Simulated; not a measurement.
Method: scalar-relativistic Kohn-Sham, LDA (Slater exchange, Perdew-Wang correlation), spin-unpolarised, spherical densities, finite nucleus; Fermi nuclear charge, rms radius of each element as measured or else 0.836 A^(1/3) + 0.57 fm; computed with a radial shooting solver on a logarithmic mesh with Libxc functionals. Response by self-consistent Sternheimer equations with the Hartree and adiabatic LDA kernel, the relativistic mass of each level held fixed and spin-orbit coupling left out. For heavy and open-shell atoms this level of theory can miss by tens of per cent. Estimate the static dipole polarisabilities of Ra3+ ([Hg] 6p5) and Cr+ ([Ar] 3d5) and the C6 coefficients of the three pairs.

Answer. alpha = 10.49 and 17.03 bohr^3; C6 = 81.64 (Ra3+-Ra3+), 67.95 (Ra3+-Cr+), 65.36 (Cr+-Cr+) hartree bohr^6.

Timing: of two timed runs behind this, the shorter took 0.29 s of wall time and the longer 0.78 s, on one thread (processor not recorded).
